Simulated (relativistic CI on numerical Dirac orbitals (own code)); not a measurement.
# No LXXV: computed level list

Computed by Dirac-Coulomb-Breit CI, separate exchange-only KLI orbitals for each configuration, a model potential for QED, unscaled Slater integrals (own radial code, finite nucleus).

Configuration list (outside the closed core [Ne]): 3s²3p⁶3d¹⁰, 3s²3p⁶3d⁹4s, 3s²3p⁶3d⁹4p, 3s²3p⁶3d⁹4d, 3s²3p⁵3d¹⁰4s, 3s²3p⁶3d⁹4f, 3s²3p⁶3d⁸4s², 3s²3p⁵3d¹⁰4p, 3s²3p⁶3d⁸4s4p, 3s²3p⁵3d¹⁰4d, 3s²3p⁶3d⁹5s, 3s²3p⁶3d⁸4s4d, 3s²3p⁶3d⁸4p², 3s²3p⁵3d¹⁰4f, 3s²3p⁵3d⁹4s², 3s3p⁶3d¹⁰4s, 3s²3p⁶3d⁹5p, 3s²3p⁶3d⁸4p4d, 3s²3p⁶3d⁹5d, 3s²3p⁵3d⁹4s4p, 3s²3p⁶3d⁹5f, 3s²3p⁶3d⁹5g, 3s3p⁶3d¹⁰4p, 3s²3p⁶3d⁸4d², 3s²3p⁵3d⁹4s4d, 3s²3p⁵3d⁹4p², 3s²3p⁴3d¹⁰4s², 3s3p⁶3d⁹4s², 3s²3p⁶3d⁹6s, 3s²3p⁵3d¹⁰5s, 3s3p⁶3d¹⁰4d, 3s²3p⁵3d⁹4p4d, 3s²3p⁶3d⁹6p, 3s²3p⁶3d⁹6d, 3s²3p⁴3d¹⁰4s4p, 3s²3p⁵3d¹⁰5p. Levels of other configurations are missing.

| No. | Configuration | Term | J | E (10³ cm⁻¹) | % | Landé g | jj configuration (%) |
| --- | --- | --- | --- | --- | --- | --- | --- |
| 41 | 3s²3p⁶3d⁹4f | ³G° | 4 | 37983.2 | 51 | 1.014 | 3d5/2^5 4f5/2 (100) |
| 42 | 3s²3p⁶3d⁹4f | ³H° | 6 | 38177.8 | 100 | 1.151 | 3d5/2^5 4f7/2 (100) |
| 43 | 3s²3p⁶3d⁹4f | ¹D° | 2 | 38199.8 | 54 | 1.104 | 3d5/2^5 4f7/2 (99) |
| 44 | 3s²3p⁶3d⁹4f | ³F° | 4 | 38259.1 | 65 | 1.144 | 3d5/2^5 4f7/2 (100) |
| 45 | 3s²3p⁶3d⁹4f | ³G° | 5 | 38278.5 | 83 | 1.151 | 3d5/2^5 4f7/2 (100) |
| 46 | 3s²3p⁶3d⁹4f | ¹F° | 3 | 38287.4 | 47 | 1.122 | 3d5/2^5 4f7/2 (99) |
| 47 | 3s²3p⁶3d⁹4d | ³P | 1 | 38382.4 | 51 | 1.470 | 3d3/2^3 3d5/2^6 4d5/2 (100) |
| 48 | 3s²3p⁶3d⁹4d | ³G | 4 | 38415.8 | 49 | 1.034 | 3d3/2^3 3d5/2^6 4d5/2 (100) |
| 49 | 3s²3p⁶3d⁹4d | ³D | 2 | 38443.1 | 50 | 1.148 | 3d3/2^3 3d5/2^6 4d5/2 (100) |
| 50 | 3s²3p⁶3d⁹4d | ³F | 3 | 38465.5 | 50 | 1.069 | 3d3/2^3 3d5/2^6 4d5/2 (100) |
| 51 | 3s²3p⁶3d⁹4f | ¹P° | 1 | 38541.5 | 45 | 0.934 | 3d5/2^5 4f7/2 (94) |
| 52 | 3s²3p⁶3d⁹4f | ³H° | 4 | 40385.1 | 84 | 0.817 | 3d3/2^3 3d5/2^6 4f5/2 (100) |
| 53 | 3s²3p⁵3d¹⁰4p | ³D | 3 | 40390.8 | 100 | 1.315 | 3p3/2^3 4p3/2 (100) |
| 54 | 3s²3p⁵3d¹⁰4p | ¹P | 1 | 40394.0 | 56 | 1.310 | 3p3/2^3 4p3/2 (100) |
| 55 | 3s²3p⁶3d⁹4f | ³F° | 2 | 40420.7 | 52 | 0.861 | 3d3/2^3 3d5/2^6 4f5/2 (99) |
| 56 | 3s²3p⁵3d¹⁰4p | ³P | 2 | 40458.2 | 67 | 1.315 | 3p3/2^3 4p3/2 (100) |
| 57 | 3s²3p⁶3d⁹4f | ³G° | 3 | 40485.4 | 70 | 0.821 | 3d3/2^3 3d5/2^6 4f5/2 (100) |
| 58 | 3s²3p⁶3d⁹4f | ³P° | 2 | 40657.3 | 49 | 1.280 | 3d3/2^3 3d5/2^6 4f7/2 (99) |
| 59 | 3s²3p⁶3d⁹4f | ¹P° | 1 | 40687.4 | 55 | 0.913 | 3d3/2^3 3d5/2^6 4f5/2 (98) |
| 60 | 3s²3p⁶3d⁹4f | ³H° | 5 | 40693.6 | 47 | 1.026 | 3d3/2^3 3d5/2^6 4f7/2 (100) |
| 61 | 3s²3p⁵3d¹⁰4p | ¹S | 0 | 40722.8 | 63 |  | 3p3/2^3 4p3/2 (98) |
| 62 | 3s²3p⁶3d⁹4f | ³F° | 3 | 40738.0 | 42 | 1.133 | 3d3/2^3 3d5/2^6 4f7/2 (100) |
| 63 | 3s²3p⁶3d⁹4f | ³G° | 4 | 40754.3 | 46 | 1.063 | 3d3/2^3 3d5/2^6 4f7/2 (100) |
| 64 | 3s²3p⁵3d¹⁰4d | ³P° | 0 | 42302.6 | 100 |  | 3p3/2^3 4d3/2 (100) |
| 65 | 3s²3p⁵3d¹⁰4d | ³P° | 1 | 42356.9 | 57 | 1.079 | 3p3/2^3 4d3/2 (100) |
| 66 | 3s²3p⁵3d¹⁰4d | ³F° | 3 | 42361.4 | 53 | 1.046 | 3p3/2^3 4d3/2 (100) |
| 67 | 3s²3p⁵3d¹⁰4d | ³D° | 2 | 42405.2 | 54 | 1.053 | 3p3/2^3 4d3/2 (100) |
| 68 | 3s²3p⁵3d¹⁰4d | ³F° | 4 | 43258.3 | 100 | 1.234 | 3p3/2^3 4d5/2 (100) |
| 69 | 3s²3p⁵3d¹⁰4d | ¹P° | 1 | 43286.8 | 62 | 1.070 | 3p3/2^3 4d5/2 (100) |
| 70 | 3s²3p⁵3d¹⁰4d | ¹D° | 2 | 43287.3 | 47 | 1.195 | 3p3/2^3 4d5/2 (100) |
| 71 | 3s²3p⁵3d¹⁰4d | ³D° | 3 | 43326.5 | 71 | 1.225 | 3p3/2^3 4d5/2 (100) |
| 72 | 3s²3p⁵3d¹⁰4f | ³D | 1 | 45174.7 | 100 | 0.499 | 3p3/2^3 4f5/2 (100) |
| 73 | 3s²3p⁵3d¹⁰4f | ³G | 4 | 45247.1 | 54 | 1.020 | 3p3/2^3 4f5/2 (100) |
| 74 | 3s²3p⁵3d¹⁰4f | ³D | 2 | 45260.5 | 57 | 0.947 | 3p3/2^3 4f5/2 (95) |
| 75 | 3s²3p⁵3d¹⁰4f | ³F | 3 | 45304.2 | 52 | 0.988 | 3p3/2^3 4f5/2 (100) |
| 76 | 3s²3p⁵3d¹⁰4f | ³G | 5 | 45503.1 | 100 | 1.185 | 3p3/2^3 4f7/2 (100) |
| 77 | 3s²3p⁵3d¹⁰4f | ¹F | 3 | 45558.4 | 45 | 1.126 | 3p3/2^3 4f7/2 (100) |
| 78 | 3s²3p⁵3d¹⁰4f | ³F | 4 | 45610.8 | 71 | 1.166 | 3p3/2^3 4f7/2 (100) |
| 79 | 3s²3p⁵3d¹⁰4f | ¹D | 2 | 45646.7 | 65 | 0.983 | 3p3/2^3 4f7/2 (95) |
| 80 | 3s²3p⁶3d⁹5s | ³D | 3 | 47255.9 | 100 | 1.313 | 3d5/2^5 5s (100) |
| 81 | 3s²3p⁶3d⁹5s | ¹D | 2 | 47265.8 | 60 | 1.042 | 3d5/2^5 5s (100) |
| 82 | 3s²3p⁵3d¹⁰4s | ³P° | 0 | 47315.4 | 100 |  | 3p1/2 3p3/2^4 4s (100) |
| 83 | 3s²3p⁵3d¹⁰4s | ³P° | 1 | 47337.4 | 66 | 1.305 | 3p1/2 3p3/2^4 4s (100) |
| 84 | 3s²3p⁶3d⁹5p | ³P° | 2 | 47950.2 | 49 | 1.268 | 3d5/2^5 5p1/2 (100) |
| 85 | 3s²3p⁶3d⁹5p | ³F° | 3 | 47953.8 | 45 | 1.089 | 3d5/2^5 5p1/2 (100) |

Energies count from the lowest computed level; ° marks odd parity. Filled j subshells are mostly left out of the jj labels.

The mean weight of the leading LS term, summed over parents, in these 45 levels is 64 %, and that of the leading jj configuration (from the same eigenvectors) 99 %, so jj coupling describes them better and the LS labels are nominal.

At this charge energies of transitions that change n are usually good to better than 1 %, and those within a shell (Δn = 0) to a few per cent.

LS names give the leading component of a level, which can be under half, so a name can repeat, a term be missing and a line seem to break the LS rules.

Time and hardware: the run behind this took 3.8 s of wall time on one thread (processor not recorded).
